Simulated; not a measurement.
The aim was a calculation of C$_{5}$H$_{7}$O (SMILES O=C1[CH]CCC1), doublet, geometry from GFN2-xTB with PBE/3-21G.

The input:
Input:
```yaml
crystal:
  periodic: [true, true, true]
  atoms:
    - {symbol: O, position_ang: [-1.82573338, -0.64971205, 0.89879988]}
    - {symbol: C, position_ang: [-0.77375909, -0.31313800, 0.37082882]}
    - {symbol: C, position_ang: [0.47307306, -0.99544363, 0.42351030]}
    - {symbol: C, position_ang: [1.51669687, -0.29946568, -0.34396356]}
    - {symbol: C, position_ang: [0.93352357, 1.09690470, -0.61562325]}
    - {symbol: C, position_ang: [-0.58130129, 0.92105097, -0.50503971]}
    - {symbol: H, position_ang: [0.62167536, -1.93475276, 0.92596102]}
    - {symbol: H, position_ang: [2.47468566, -0.27317861, 0.18213016]}
    - {symbol: H, position_ang: [1.70193143, -0.83356765, -1.28581745]}
    - {symbol: H, position_ang: [1.28222283, 1.78856572, 0.15238514]}
    - {symbol: H, position_ang: [1.23813668, 1.48806895, -1.58492652]}
    - {symbol: H, position_ang: [-1.03318178, 0.71800635, -1.47861491]}
    - {symbol: H, position_ang: [-1.08900190, 1.78510426, -0.07979190]}
basis:
  gaussian:
    orbitals: 3-21G.json
hamiltonian:
  xc: pbe
magnetization: {spin_polarized: true, initial_magnetization: 1}
```
The basis file holds 3-21G in the JSON format of the Basis Set Exchange.

It wrote (shortened):

```
Error: YAML parse error: error: line 2 column 3: crystal: missing field `lattice` (a structure is typed as `lattice` and `atoms`, a molecule's as `atoms` in Å alone, or read from a run's directory, `checkpoint`)
 --> <input>:2:3
  |
1 | crystal:
2 |   periodic: [true, true, true]
  |   ^ crystal: missing field `lattice` (a structure is typed as `lattice` and `atoms`, a molecule's as `atoms` in Å alone, or read from a run's directory, `checkpoint`)
3 |   atoms:
4 |     - {symbol: O, position_ang: [-1.82573338, -0.64971205, 0.898799…
  |
```

Diagnose this run.

periodic was left true beside a Gaussian basis. The program stops before any SCF cycle: `Error: YAML parse error: error: line 2 column 3: crystal: missing field 'lattice' (a structure is typed as 'lattice' and 'atoms', a molecule's as 'atoms' in Å alone, or read from a run's directory, 'checkpoint')`. Mend: periodic: [false, false, false].
```diff
 crystal:
-  periodic: [true, true, true]
+  periodic: [false, false, false]
   atoms:
```
The mended run converges to -268.09896 Eh.
